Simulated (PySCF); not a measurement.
Screening by computed properties: pick the candidate that meets the target.

Species are written as SMILES; each is one conformer at its optimised geometry, gas phase, non-relativistic unless stated. Electronic properties by PySCF.

Dipoles, sizes and rotational constants follow the conformer. The torsions of the flexible species, by atom-mapped SMILES:
- `[CH2:1][O:2][CH:3]=[C:4]1[CH2:5][CH2:6][CH2:7]1`: C1–O2–C3–C4 -177°
- `[CH3:1][CH2:2][C:3]1=[C:4][CH2:5][CH2:6][O:7]1`: C1–C2–C3–C4 -107°
- `[CH2:1]=[C:2][C:3](=[O:4])[CH:5]([CH3:6])[CH3:7]`: C2–C3–C5–C6 154°
- `[CH2:1]=[CH:2][C:3](=[O:4])[C:5]([CH3:6])[CH3:7]`: C1–C2–C3–O4 0°, C2–C3–C5–C6 0°

Question: Wanted: smallest rotational constant below 1.3 GHz (GFN2-xTB) and isotropic g value below 2.0046 (unrestricted B3LYP/pcH-1, mean-field spin–orbit), at GFN2-xTB geometries. Which candidate meets both?
A. `C1CCC1=CO[CH2]` [radical]
B. `C=CC(=O)[C](C)C` [radical]
C. `C=[C]C(=O)C(C)C` [radical]
D. `CCC1=[C]CCO1` [radical]

Answer: A. Computed values:
```
                  species  smallest rotational constant  isotropic g value
 C1CCC1=CO[CH2] [radical]                     1.220 GHz            2.00316
C=CC(=O)[C](C)C [radical]                     1.396 GHz            2.00450
C=[C]C(=O)C(C)C [radical]                     1.552 GHz            2.00469
   CCC1=[C]CCO1 [radical]                     1.605 GHz            2.00180
```

Time and hardware: 4 timed runs behind this (inputs of 16 atoms) needed 52 to 67 s of wall time each, on one thread of Arm Neoverse V1 or Arm Neoverse V2. The hosts were shared with other jobs, which can slow a run.
